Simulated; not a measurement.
A nudged elastic band was laid between two geometries of CH6BFSi (10 atoms, charge 0, multiplicity 1).

Theory: RKS BLYP/cc-pVDZ.

- movable images: 5
- climbing image: yes
- spring: 5.0 eV/Å²
- optimiser: quadratic models (default)
- start path: IDPP
- force threshold: 0.05 eV/Å
- iteration limit: 60
- end points: relaxed

Image 0:

```xyz
10
Properties=species:S:1:pos:R:3
C -0.196 1.073 -1.187
B 0.442 -0.199 -0.524
F 1.358 -0.915 -1.228
Si -0.008 -0.904 1.360
H -0.034 1.965 -0.541
H 0.185 1.290 -2.206
H -1.303 0.955 -1.234
H -0.601 -2.290 1.273
H -0.996 -0.022 2.080
H 1.236 -1.003 2.210
```

Image 6:

```xyz
10
Properties=species:S:1:pos:R:3
C 0.566 1.142 -0.995
B -0.072 -0.252 -0.653
F -0.427 -1.075 -1.675
Si -0.451 -0.954 1.247
H 1.474 1.335 -0.384
H 0.806 1.279 -2.069
H -0.152 1.941 -0.696
H 0.329 -2.221 1.502
H -1.914 -1.289 1.412
H -0.076 0.043 2.314
```

(1) What changes between the two ends?

(2) What energy profile does the band end with?

(3) What is the geometry of the highest image?

The band took 5 iterations and about 2.2 core-minutes.

Results:

(1) No bond is made or broken. The dihedral F3–B2–Si4–H9 goes from 178 to -57°.

(2) The forces met the threshold. The highest image is number 3 of 0 to 6, 0.005 eV above the ends, which have the same energy within 2 meV. The top lies less than 8 meV above the higher end, about what the thresholds resolve: that end is a shoulder or a very shallow well. A vibrational analysis at the climbing image gives one clearly imaginary mode, 64i cm⁻¹, and a faint second one (30i cm⁻¹) that may be numerical noise or a soft torsion: probably a first-order saddle point.

```tsv
image	path coordinate (Å)	energy (eV)	dihedral F3–B2–Si4–H9 (°)
0	0.00	0.000	178
1	0.68	0.001	-164
2	1.35	0.003	-143
3	2.03	0.005	-121
4	2.70	0.004	-98
5	3.37	0.002	-77
6	4.03	0.000	-57
```

(3) 
```xyz
10
Properties=species:S:1:pos:R:3
C 0.231 1.196 -1.031
B 0.172 -0.324 -0.636
F 0.407 -1.254 -1.598
Si -0.262 -1.002 1.262
H 0.897 1.763 -0.343
H 0.557 1.370 -2.077
H -0.777 1.653 -0.898
H -0.256 -2.503 1.376
H -1.620 -0.502 1.696
H 0.735 -0.448 2.253
```

Run time: 2.2 min on 1 thread of Arm Neoverse N1, on a shared host, peak memory 0.13 GiB.
